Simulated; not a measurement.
The numbers below are computed, except where a source is named.
Task: Lr49+, 54 electrons, occupied as [Kr] 4d10 4f8. Level of theory: scalar-relativistic Kohn-Sham, SCAN, spin-polarised, spherical densities, finite nucleus; open shells are filled with parallel spins first (spin-orbit coupling, left out, can overturn this in heavy ions); meta-GGA in the generalised Kohn-Sham scheme; Fermi nuclear charge, rms radius 5.95 fm (estimated from 0.836 A^(1/3) + 0.57 fm) (a radial shooting solver on a logarithmic mesh with Libxc functionals). Some entries of the table are withheld. Estimate them.

| orbital | occ. | eigenvalue (hartree) | <1/r> (bohr^-1) | <r> (bohr) |
|---|---|---|---|---|
| 1s down | 1 | -5736.451 | 153.0 | 0.01142 |
| 1s up | 1 | -5736.450 | 153.0 | 0.01142 |
| 2s up | 1 | -1188.289 | 36.19 | 0.04787 |
| 2s down | 1 | -1188.260 | 36.19 | 0.04787 |
| 2p up | 3 | -957.6563 | 28.00 | 0.04631 |
| 2p down | 3 | -957.6276 | 28.01 | 0.04631 |
| 3s up | 1 | -368.9645 | 13.20 | 0.1236 |
| 3s down | 1 | -368.5854 | 13.21 | 0.1235 |
| 3p up | 3 | -306.1389 | 10.96 | 0.1304 |
| 3p down | 3 | -305.6763 | 10.97 | 0.1303 |
| 3d up | 5 | -261.2329 | 9.997 | 0.1194 |
| 3d down | 5 | -260.8326 | 10.01 | 0.1193 |
| 4s up | 1 | -152.4555 | (1) | (2) |
| 4s down | 1 | -151.7388 | (3) | (4) |
| 4p up | 3 | -130.9768 | 5.147 | (5) |
| 4p down | 3 | -130.3280 | 5.131 | (6) |
| 4d up | 5 | -113.3480 | 4.701 | 0.2823 |
| 4d down | 5 | -112.6856 | 4.685 | 0.2830 |
| 4f up | 7 | -97.14049 | 4.400 | 0.2627 |
| 4f down | 1 | -96.33681 | 4.389 | 0.2635 |

Result: 
(1) 4s up <1/r> (bohr^-1): 5.978
(2) 4s up <r> (bohr): 0.2579
(3) 4s down <1/r> (bohr^-1): 5.962
(4) 4s down <r> (bohr): 0.2583
(5) 4p up <r> (bohr): 0.2788
(6) 4p down <r> (bohr): 0.2794

The calculation behind this took 0.23 s on one thread (processor not recorded).
